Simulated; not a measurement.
All-electron atom: Rf4+ in [Xe] 4f14 5d10 5f14 6s1 6p6 6d1 (not the ground configuration). Method: Dirac Kohn-Sham, PBE, spin-unpolarised, spherical densities, finite nucleus; open shells are shared between the two j in proportion to 2j + 1; Fermi nuclear charge, rms radius 5.95 fm (estimated from 0.836 A^(1/3) + 0.57 fm); computed with a radial shooting solver on a logarithmic mesh with Libxc functionals.

Normalised radial functions P(r) = r R(r) (large component), r in bohr:

r,6p1/2,6p3/2,5f5/2
0.0006539,0.0175,0.0010,0.0000
0.0008791,0.0222,0.0016,0.0000
0.001191,0.0285,0.0028,0.0000
0.001615,0.0366,0.0049,0.0000
0.002188,0.0474,0.0083,0.0000
0.002942,0.0614,0.0137,0.0000
0.003987,0.0802,0.0227,0.0000
0.005404,0.1046,0.0369,0.0000
0.007324,0.1348,0.0583,0.0001
0.009847,0.1681,0.0873,0.0004
0.01334,0.2002,0.1251,0.0011
0.01809,0.2169,0.1648,0.0029
0.02451,0.1960,0.1902,0.0079
0.03295,0.1150,0.1746,0.0200
0.04466,-0.0386,0.0877,0.0491
0.06053,-0.2171,-0.0718,0.1109
0.08203,-0.2947,-0.2289,0.2250
0.1103,-0.1409,-0.2340,0.3903
0.1495,0.2108,0.0050,0.5662
0.2026,0.4079,0.3111,0.6155
0.2745,0.0969,0.2779,0.3743
0.3691,-0.4526,-0.1738,-0.1644
0.5003,-0.5103,-0.5205,-0.7934
0.678,0.1904,-0.1866,-1.1338
0.9189,0.9293,0.5525,-1.0453
1.235,1.0466,0.9716,-0.7196
1.674,0.6633,0.8356,-0.3743
2.269,0.2495,0.4281,-0.1429
3.075,0.0519,0.1277,-0.0366
4.135,0.0054,0.0205,-0.0057
5.603,0.0002,0.0013,-0.0004

6p1/2: eigenvalue -91.534 eV, 4 radial nodes at r = 0.0418, 0.126, 0.289, 0.634 bohr, <r> = 1.24 bohr, 90 % of the charge inside 1.77 bohr. 6p3/2: eigenvalue -69.680 eV, 4 radial nodes at r = 0.0534, 0.149, 0.335, 0.735 bohr, <r> = 1.47 bohr, 90 % of the charge inside 2.11 bohr. 5f5/2: eigenvalue -61.972 eV, 1 radial node at r = 0.341 bohr, <r> = 0.908 bohr, 90 % of the charge inside 1.41 bohr.

Cost: the run behind this took 0.18 s of wall time on one thread (processor not recorded).
